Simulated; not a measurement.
A set of 12 reactions (atomization), with CCSD(T)/CBS values in kJ/mol:

```tsv
reaction	ΔE
`C#CC(O)(F)S` → 3 C• + F• + 3 H• + O• + S•	3633.4
`[CH3][Zn][BH]F` → B• + C• + F• + 4 H• + Zn (atom)	2629.8
`[CH3][SnH2][AlH][F]` → Al• + C• + F• + 6 H• + Sn•	3137.2
`N[Si]1([SiH3])CC1` → 2 C• + 9 H• + N• + 2 Si•	4902.4
`Cn1ccn(C)[c+]1[Cu-][NH2]` → 5 C• + Cu• + 10 H• + 3 N•	7562.5
`F[C]1([ZnH])C=CS1` → 3 C• + F• + 3 H• + S• + Zn (atom)	3209.6
`[BH3-][n+]1ccccc1` → B• + 5 C• + 8 H• + N•	6486.9
`N[SiH2][AsH]O` → As• + 6 H• + N• + O• + Si•	3105.1
`CO[Si](O)(F)Cl` → C• + Cl• + F• + 4 H• + 2 O• + Si•	4078.8
`C=CC(=S)OC` → 4 C• + 6 H• + O• + S•	4921.5
`[OH][Ga]([SiH3])[GaH2]` → 2 Ga• + 6 H• + O• + Si•	2715.9
`[Cl][Zn][N]1C=C1` → 2 C• + Cl• + 2 H• + N• + Zn (atom)	2294.3
```

Isolated molecules relaxed with PBE0-D4/def2-TZVP; ΔE leaves out vibrations. CBS: MP2 limit from def2 TZ/QZ plus the TZ coupled-cluster correction, frozen cores. This one scheme is used for every species, atoms too. For atomizations the MP2-based limit and the directly extrapolated one differ by several kJ/mol either way, and by 10 to 25 for some Ge, Se and Sn compounds, so smaller differences from it don't rank the levels. DFT in def2-TZVPP. B3LYP here is the variant with VWN-RPA as its local correlation; programs differ in this. HSE06 is defined as in plane-wave codes. Open shells (•) are unrestricted, without spin–orbit coupling. Spin–orbit coupling would lower the free atoms: a little for Al, B, C, Cl, F, O, S, Si; clearly for Ga; strongly for Sn. Elements past krypton have def2 core potentials. For As, Ga, Sn outer-core shells are correlated without core-valence functions, so the limit isn't a true one: a few kJ/mol of doubt a bond, and 10 to 20 or more in all where bonds break to atoms. Scalar relativity is left out up to krypton. One conformer a species, not always the lowest.

**Question.** Give the mean, mean absolute and largest difference (level minus CCSD(T)/CBS, kJ/mol) for: LDA (SPW92), B97M-V, B3LYP-D4, r2SCANh-D4, HSE06-D4, ωB97M-V, PBE-QIDH, BLYP, B3LYP, r2SCAN0, HSE06, CCSD/def2-SVP, SCS-MP2/def2-TZVPP, CCSD/CBS(def2). (Best estimate.)

**Answer.** The calculation gave: 
```json
{"level": "LDA (SPW92)", "mean": "650.8", "mean absolute": "650.8", "largest": "1323.8"}
{"level": "B97M-V", "mean": "16.3", "mean absolute": "19.1", "largest": "61.7"}
{"level": "B3LYP-D4", "mean": "-5.0", "mean absolute": "27.1", "largest": "66.6"}
{"level": "r2SCANh-D4", "mean": "-11.0", "mean absolute": "24.6", "largest": "-44.5"}
{"level": "HSE06-D4", "mean": "20.6", "mean absolute": "56.8", "largest": "130.7"}
{"level": "ωB97M-V", "mean": "12.8", "mean absolute": "25.0", "largest": "53.3"}
{"level": "PBE-QIDH", "mean": "-20.5", "mean absolute": "34.3", "largest": "-77.7"}
{"level": "BLYP", "mean": "-51.4", "mean absolute": "51.4", "largest": "-117.5"}
{"level": "B3LYP", "mean": "-45.4", "mean absolute": "46.7", "largest": "-90.0"}
{"level": "r2SCAN0", "mean": "-65.5", "mean absolute": "65.5", "largest": "-137.7"}
{"level": "HSE06", "mean": "0.8", "mean absolute": "51.0", "largest": "102.2"}
{"level": "CCSD/def2-SVP", "mean": "-295.4", "mean absolute": "295.4", "largest": "-518.4"}
{"level": "SCS-MP2/def2-TZVPP", "mean": "-58.5", "mean absolute": "58.5", "largest": "-90.9"}
{"level": "CCSD/CBS(def2)", "mean": "-75.9", "mean absolute": "75.9", "largest": "-166.2"}
```

The largest T1 diagnostic in the set is 0.022, for Cu• (customary mark 0.045).

CCSD(T)/CBS is a level of theory with its own doubt, and the functionals carry their triple-zeta basis error, so these figures describe this set and don't rank the functionals.

Wall times of runs on species here (7 to 19 atoms): PBE0-D4/def2-TZVPP single point (12 runs), 1.4 to 7.5 s each on 4 threads, plus one NVIDIA H100 GPU for one of the runs; r2SCANh-D4/def2-TZVPP single point (12 runs), 2 to 11 s each on 4 threads, plus one NVIDIA H100 GPU for one of the runs; CCSD(T)/def2-SVP single point (8 runs), 3.4 to 24 s each on 4 threads; wB97M-V/def2-TZVPP single point (12 runs), 4.1 to 31 s each on 4 threads, plus one NVIDIA H100 GPU for one of the runs; PBE0-D4/def2-TZVP relaxation (12 runs), 9.5 s to 2.1 min each on 4 threads, plus one NVIDIA H100 GPU for one of the runs; CCSD(T)/def2-TZVPP single point (8 runs), 66 s to 30 min each on 4 threads. They ran on various AMD EPYC, Arm Neoverse and Intel Xeon processors. The hosts and some GPUs were shared, so the times are rough. The program was a development build.
